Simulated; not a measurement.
Gas-phase electronic energies from the program, PBE0-D4/def2-TZVP geometries. CCSD(T)/CBS adds triple-zeta CCSD(T) − MP2 to the extrapolated MP2 energy (def2 sets, frozen cores). Functionals use def2-TZVPP. B3LYP here is the variant with VWN-RPA as its local correlation; programs differ in this. For Ge outer-core shells are correlated without core-valence functions, which leaves a few kJ/mol of doubt a bond. Scalar relativity is left out up to krypton. Each species was taken in one conformer, which may not be the lowest.

Consider the formal exchange of groups at the Si–Ge bond: `N[SiH2][GeH3]` + `CCF` → `CC(F)[SiH2]N` + GeH₄.

Problem. Is it downhill or uphill in electronic energy at CCSD(T)/CBS, and by how much? (Best estimate.)

Solution. The program gave: Uphill: ΔE = +32.3 kJ/mol.

Problem. What do these levels give: PBE-D4, r2SCAN-D4, B3LYP-D4, ωB97X-V, B2PLYP, B3LYP, HF/def2-TZVPP, MP2/def2-TZVPP, CCSD/def2-TZVPP, SCS-MP2/def2-QZVPP, HF/CBS(def2), MP2/CBS(def2)? (Estimate.)

Solution. The calculation gave: PBE-D4 37.0, r2SCAN-D4 32.8, B3LYP-D4 31.5, ωB97X-V 29.2, B2PLYP 32.5, B3LYP 34.9, HF/def2-TZVPP 32.4, MP2/def2-TZVPP 30.7, CCSD/def2-TZVPP 32.5, SCS-MP2/def2-QZVPP 29.6, HF/CBS(def2) 31.4, MP2/CBS(def2) 31.3 kJ/mol.

Largest T1 diagnostic among the species: 0.012.

The D4 term adds −3.4 kJ/mol with B3LYP and −2.0 kJ/mol with PBE0; it sums over pairs of atoms, weighted by their polarisabilities, and B3LYP, whose exchange is more repulsive, gets the larger term.

Wall times of runs on species here (5 to 13 atoms): PBE-D4/def2-TZVPP single point (4 runs), 0.8 to 3.5 s each; CCSD(T)/def2-TZVPP single point (4 runs), 2.8 s to 4.6 min each. They ran on 2 to 4 threads of Arm Neoverse V1 (where recorded). Some hosts were shared with other jobs. The program was a development build.
